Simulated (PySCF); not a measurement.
All of these have the formula C6H6F2. Theory: PySCF, TDDFT CAM-B3LYP/def2-SVPD, vertical, gas phase, core orbitals frozen in the response. Geometries: GFN2-xTB; one conformer of each isolated species. Triplets are in the Tamm–Dancoff approximation.

**Question.** Rank by computed S1–T1 gap, lowest first.
A. `FC1=C[C@@H]2[C@H](F)[C@@H]2C1`
B. `C1(=CC=CC1(F)F)C`
C. `F/C=C1C=C\1CCF`
D. `C1(=C(F)C=CCC1)F`

**Answer.** C (1.16 eV), B (1.74 eV), D (1.96 eV), A (2.31 eV).

```
                       SMILES  S1−T1 (eV)  S1 (eV)  T1 (eV)    S1 mainly    T1 mainly  f(S1)
               F/C=C1C=C\1CCF        1.16     4.61     3.44    H→L (98%)    H→L (91%)  0.030
               CC1=CC=CC1(F)F        1.74     4.16     2.42    H→L (99%)    H→L (96%)  0.061
               FC1=C(F)CCC=C1        1.96     4.87     2.91    H→L (98%)    H→L (93%)  0.121
FC1=C[C@@H]2[C@H](F)[C@@H]2C1        2.31     6.48     4.17  H→L+1 (96%)  H→L+1 (80%)  0.138
```

H and L stand for HOMO and LUMO. Singlets come from full response and triplets from the Tamm–Dancoff approximation.

Time and hardware: 4 timed runs behind this (TDDFT CAM-B3LYP/def2-SVPD; inputs of 14 atoms) took 44 to 86 s of wall time each, on one thread of various Arm Neoverse processors. The hosts were shared, so the times are rough.
